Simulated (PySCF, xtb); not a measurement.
C2H4FNOSi, SMILES C(#N)O[Si@H](F)C.

GFN2-xTB (xtb) at its own geometry gives an orbital gap of 6.17 eV and a dipole moment of 5.20 D.

Geometry optimised at PBE0-D3(BJ)/def2-SVP. The structure was generated by enumeration; whether it is a known compound was not checked. The values are those of a single conformer.

Q: What does r2SCAN/def2-TZVP run with PySCF give? (An estimate is asked for; the answer gives what the named calculation found.)

A: gap 7.18 eV (levels -7.64 and -0.46 eV), dipole 5.77 D.
